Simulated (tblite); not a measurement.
Method: GFN2-xTB as coded in tblite; computed harmonic values from a numerical Hessian at the method's own geometry, unscaled. The method is semi-empirical: single wavenumbers can be off by several per cent or more. Modes of hydrogen on phosphorus and silicon can be 10 to 20 % off. One conformer each. Thermal functions are those of the rigid rotor and harmonic oscillator, without mixing of conformers.

**Question.** Order these by their ideal-gas entropy at 200 K and 1 bar, highest first (J/(mol K)).
A. `CC(C)[C@H]1COC(=O)C(=O)O1`
B. `CSCP[PH+](C)C`
C. `CCCCOC(=O)[C@H](C)O`
D. `CC(C(OC=C)=C)(C)C`
E. `CC[C@@H]1CC=C(CO)C1`
F. `C[Si](C)(O)O`
G. `CP1(=O)CC[SiH2]CC1`

**Answer.** C (405.0), B (400.3), A (368.3), D (363.8), E (355.8), G (347.1), F (338.1).

```csv
SMILES,atoms,mass (u),symmetry number,modes under 300 cm⁻¹,ZPE (kJ/mol),S translation (J/(mol K)),S rotation,S vibration,S,Cp
CCCCOC(=O)[C@H](C)O,24,146.09,1,10,534.2,162.7,122.0,120.3,405.0,144.3
CSCP[PH+](C)C,20,155.02,1,12,411.5,163.5,119.4,117.4,400.3,141.9
CC(C)[C@H]1COC(=O)C(=O)O1,21,158.06,1,8,433.2,163.7,121.1,83.5,368.3,130.4
C=COC(=C)C(C)(C)C,23,126.10,1,9,521.4,160.9,117.1,85.9,363.8,133.2
CC[C@@H]1CC=C(CO)C1,23,126.10,1,7,531.0,160.9,117.8,77.1,355.8,117.8
CP1(=O)CC[SiH2]CC1,21,148.05,1,7,440.3,162.9,117.2,67.1,347.1,125.6
C[Si](C)(O)O,13,92.03,1,9,264.3,157.0,105.8,75.4,338.1,105.5
```

Entropies and Cp are for 200 K and 1 bar.

Run times: 4 of the runs behind this (GFN2-xTB harmonic vibrations; inputs of 21 to 24 atoms) took 0.88 to 3.4 s of wall time each, on one thread of various Arm Neoverse and Intel Xeon processors. The hosts were shared, so the times are rough.
